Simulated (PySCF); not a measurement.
CClF₂, charge +1, singlet, geometry from GFN2-xTB (a state made from the parent by changing its charge). Base run: PBE/def2-SVP (PySCF).

Input for PySCF:
```python
from pyscf import gto, scf, dft

mol = gto.Mole()
mol.atom = '''
    F    -1.133305   -0.976862    0.029427
    C    -0.358184    0.026604    0.000082
    F    -0.976565    1.133574   -0.028942
    Cl    1.243408   -0.092355   -0.000286
'''
mol.basis = 'def2-svp'
mol.charge = 1
mol.spin = 0
mol.verbose = 4
mol.build()

mf = dft.RKS(mol)
mf.xc = 'pbe'
mf.kernel()
```

Variants of this job, named by their change:

| change | ΔE vs base (mEh) | fitting functions |
|---|---|---|
| base | 0.000 | - |
| auxbasis = cc-pvqz-jkfit | -0.102 | 466 |
| auxbasis = cc-pvdz-jkfit | -0.180 | 322 |
| auxbasis = def2-tzvp-ri | ___ | ___ |
| auxbasis = cc-pvtz-ri | ___ | ___ |
| auxbasis = def2-svp-ri | -859.0 | 206 |
| auxbasis = cc-pvtz-jkfit | -0.136 | 358 |
| auxbasis = even-tempered beta=3.0 | ___ | 358 |
| auxbasis = def2-universal-jkfit | -0.075 | 357 |
| auxbasis = even-tempered beta=1.6 | -0.004 | 772 |

Q: What belongs in the gaps?

A: 
- auxbasis = def2-tzvp-ri, ΔE vs base (mEh): -29.617
- auxbasis = def2-tzvp-ri, fitting functions: 341
- auxbasis = cc-pvtz-ri, ΔE vs base (mEh): -14.294
- auxbasis = cc-pvtz-ri, fitting functions: 365
- auxbasis = even-tempered beta=3.0, ΔE vs base (mEh): -1.451

A fitting set is made for a task (jfit for Coulomb, jkfit for Coulomb and exchange, ri for correlation) and for a family of orbital bases.
